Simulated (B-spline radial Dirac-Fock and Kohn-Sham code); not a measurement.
Atomic SCF run for Rf

ΔSCF core binding energies without Breit or QED terms, calculated with a B-spline atomic structure program.

Input (task.json):

```json
{"items": [{"Z": 104, "q": 0, "cfg": [[1, 0, 2], [2, 0, 2], [2, 1, 6], [3, 0, 2], [3, 1, 6], [3, 2, 10], [4, 0, 2], [4, 1, 6], [4, 2, 10], [4, 3, 14], [5, 0, 2], [5, 1, 6], [5, 2, 10], [5, 3, 14], [6, 0, 2], [6, 1, 6], [6, 2, 2], [7, 0, 2]], "A": 267, "rrms": 5.9532, "do": "settings", "holes": ["K", "L3", "M5"],
  "settings": [{"rel": "dirac", "method": "hf", "nuc": "fermi", "radius_factor": 1.0, "rmax": 45.0, "h": 0.4, "order": 8, "points": 10, "c_factor": 1.0, "maxit": 60, "damp": 0.5, "ndamp": 3, "tol": 1e-08}]}]}
```

Command: `python xray2_run.py task.json out`

Ground-state iterations:

```
iter   energy (Ha)        error
   1   -38687.74538739  8.00e+00
   2   -38690.82621374  5.25e-01
   3   -38692.57582139  1.54e-01
   4   -38692.62016117  6.96e-02
   5   -38692.62271466  1.45e-02
   6   -38692.62304209  4.17e-03
   7   -38692.62316817  1.61e-03
   8   -38692.62319399  8.11e-05
   9   -38692.62319411  4.27e-05
  10   -38692.62319414  5.85e-06
  11   -38692.62319414  1.41e-06
  12   -38692.62319414  2.13e-07
```

The ground state converged in 12 iterations, with total energy -38692.62319 Ha, virial ratio 1.75450 and highest orbital energy -5.12 eV. ΔSCF binding energies: K (1s) 157948.9 eV, L3 (2p3/2) 22964.6 eV, M5 (3d5/2) 5030.1 eV.
